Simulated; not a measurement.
Results of a calculation; reference values are marked as such.
Si I, 14 electrons, occupied as [Ne] 3s1.5 3p2 4p0.5 (fractional occupations, a model configuration). Level of theory: non-relativistic Kohn-Sham, Wu-Cohen GGA, spin-polarised, spherical densities, point nucleus; open shells are filled with parallel spins first (a radial shooting solver on a logarithmic mesh with Libxc functionals).

Unscreened Slater integrals over Kohn-Sham orbitals (hartree). They are taken over the spin-up orbitals. Empty in this configuration: 4s.

integral       value
F0(4p,4p)   0.085256
F2(4p,4p)   0.047200
F0(4p,3p)    0.10875
F2(4p,3p)   0.014592
G0(4p,3p)  0.0031296
G2(4p,3p)  0.0035613
F0(4p,3s)    0.10965
G1(4p,3s)  0.0045818
F0(4p,2p)    0.11311
F2(4p,2p)  0.0028563
G0(4p,2p)  0.0010310
G2(4p,2p)  0.0010111
F0(4p,4s)   0.095448
G1(4p,4s)   0.056247
F0(3p,3p)    0.35852
F2(3p,3p)    0.18158
F0(3p,3s)    0.38962
G1(3p,3s)    0.25430
F0(3p,2p)    0.48951
F2(3p,2p)   0.070853
G0(3p,2p)   0.028532
G2(3p,2p)   0.027434
F0(3p,4s)    0.14907
G1(3p,4s)   0.010068
F0(3s,3s)    0.43068
F0(3s,2p)    0.57322
G1(3s,2p)   0.038512
F0(3s,4s)    0.15124
G0(3s,4s)  0.0057169
F0(2p,2p)     1.7107
F2(2p,2p)    0.78380
F0(2p,4s)    0.15985
G1(2p,4s)  0.0025238
F0(4s,4s)    0.11450

Derived for the open shells (J is the average intra-shell exchange parameter used in DFT+U). 3p: J = F2/5 = 0.03632 hartree; in LS coupling 1D lies 6 F2/25 = 0.04358 hartree above 3P. 4p: J = F2/5 = 0.009440 hartree.

The run behind this took 0.15 s of wall time on one thread (processor not recorded).
